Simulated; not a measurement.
Geometry (Å), basis def2-QZVPP:
```xyz
2

As     0.00000     0.00000    -0.04516
H      0.00000     0.00000     1.49035
```

Output of a run of the program:

```
WARN dft: RAYON_NUM_THREADS=1 ignored (pool sized by the plan → 1); use --threads N
Functional definition: HF
integrals: 0.29 GiB planned
765 factors; integrals over basis functions are off by at most 1.2e-3 eV
mean field: 0.33 GiB planned
mean field evaluation 1: about -60811.8859 eV, gradient 5.5e0 eV
mean field evaluation 2: about -60811.8862 eV, gradient 5.5e0 eV
mean field evaluation 4: about -60812.2610 eV, gradient 5.9e-1 eV
mean field evaluation 8: about -60812.2653 eV, gradient 1.1e-3 eV
mean field evaluation 16: about -60812.2653 eV, gradient 6.5e-6 eV
mean field -60812.26534782 eV, -2234.8095314986 hartree, gradient 6.5e-6 eV, S^2 2.020331; 0 other end points of the search recorded, 0 dependent functions left out
14 core orbitals not correlated
reference -60812.26534782 eV, -2234.8095314986 hartree; 4, 2 occupied and 101, 103 virtual orbitals, 765 factors
second order -2.82071463 eV of doubles, -0.00000000 eV of singles
coupled cluster: 0.57 GiB planned
cycle   1  -3.18423538 eV  change   -3.6e-1 eV  update   4.9e-2
cycle   2  -3.33021969 eV  change   -1.5e-1 eV  update   1.9e-2
cycle   3  -3.33865408 eV  change   -8.4e-3 eV  update   5.1e-3
cycle   4  -3.33881547 eV  change   -1.6e-4 eV  update   1.4e-3
cycle   5  -3.33853903 eV  change    2.8e-4 eV  update   4.7e-4
cycle   6  -3.33853125 eV  change    7.8e-6 eV  update   1.5e-4
cycle   7  -3.33856932 eV  change   -3.8e-5 eV  update   4.5e-5
cycle   8  -3.33856860 eV  change    7.2e-7 eV  update   1.3e-5
cycle   9  -3.33856420 eV  change    4.4e-6 eV  update   3.6e-6
perturbative correction -0.11605656 eV, -0.0042650000 hartree
Total energy: -60815.71996858 eV, -2234.9364864699 hartree
```

Q: Write an input that produces this run.

A: One answer among several that fit: 
```yaml
crystal:
  periodic: [false, false, false]
  atoms:
    - {symbol: As, position_ang: [-0.00000000, -0.00000000, -0.04516217]}
    - {symbol: H, position_ang: [0.00000000, 0.00000000, 1.49035146]}
basis:
  gaussian:
    orbitals: def2-QZVPP.json
magnetization: {spin_polarized: true, initial_magnetization: 2}
correlation: {method: ccsd_t, electrons: outside_noble_gas}
``` A basis named .json is the Basis Set Exchange file of that set.

Keys are those of the program.
